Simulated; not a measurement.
The uranium ion U3+, 89 electrons, occupied as [Rn] 5f3.

Calculated with a radial shooting solver on a logarithmic mesh with Libxc functionals: scalar-relativistic Kohn-Sham, r2SCAN, spin-unpolarised, spherical densities, finite nucleus; meta-GGA in the generalised Kohn-Sham scheme; Fermi nuclear charge, rms radius 5.8571 fm.

Energy parts (eV):
part                       energy
total                  -760921.67
kinetic                 893689.31
electron-nucleus      -1923011.66
Hartree                 281230.38
exchange-correlation    -12829.69

Orbitals (lengths in bohr, moments of r in powers of bohr; <r^-3> diverges for s and p1/2; r(max) is where P^2 peaks):
\begin{tabular}{lrrrrr}
orbital & occ. & eigenvalue (eV) & <1/r> & <r^-3> & r(max) \\ \hline
1s & 2 & -116073.6 & 122.6 & - & 0.008129 \\
2s & 2 & -21759.10 & 28.91 & - & 0.04830 \\
2p & 6 & -18090.65 & 24.15 & 47520 & 0.04127 \\
3s & 2 & -5525.787 & 10.67 & - & 0.1366 \\
3p & 6 & -4503.538 & 9.328 & 11550 & 0.1394 \\
3d & 10 & -3611.737 & 8.645 & 1280 & 0.1141 \\
4s & 2 & -1433.624 & 4.649 & - & 0.3044 \\
4p & 6 & -1098.436 & 4.097 & 3034 & 0.3251 \\
4d & 10 & -758.4255 & 3.698 & 306.8 & 0.3283 \\
4f & 14 & -398.6220 & 3.351 & 68.33 & 0.2861 \\
5s & 2 & -336.9621 & 2.085 & - & 0.6344 \\
5p & 6 & -233.6699 & 1.803 & 708.1 & 0.7037 \\
5d & 10 & -123.3693 & 1.496 & 58.62 & 0.7956 \\
6s & 2 & -71.4026 & 0.8925 & - & 1.355 \\
6p & 6 & -46.1313 & 0.7230 & 118.6 & 1.607 \\
5f & 3 & -25.2007 & 0.9411 & 5.761 & 1.057 \\
6d & 0 & -21.6229 & 0.5047 & 6.451 & 2.164 \\
7s & 0 & -20.5924 & 0.3870 & - & 3.085 \\
\end{tabular}

The highest occupied level is 5f at -25.201 eV. The density falls to 0.001 e/bohr^3 at r = 3.59 bohr. Summed over all electrons, <r^2> = 52.03 bohr^2, which gives a Langevin (diamagnetic) susceptibility term of -41.2 x 10^-6 cm^3/mol. For comparison, the ionisation energy in NIST's Atomic Spectra Database is 37 eV (measured). In exact Kohn-Sham theory the highest level is minus the ionisation energy, but local and semilocal functionals leave it too shallow, through self-interaction and a potential that decays too fast; potentials with the right tail come closer. The electron density at the nucleus is 6.763e+06 e/bohr^3 (large components only).

Beside tabulated values, note that spin-unpolarised runs miss the spin-polarisation part of the exchange energy of open shells, and scalar-relativistic runs lack spin-orbit coupling.

Timing: the calculation behind this took 0.22 s of wall time on one thread (processor not recorded).
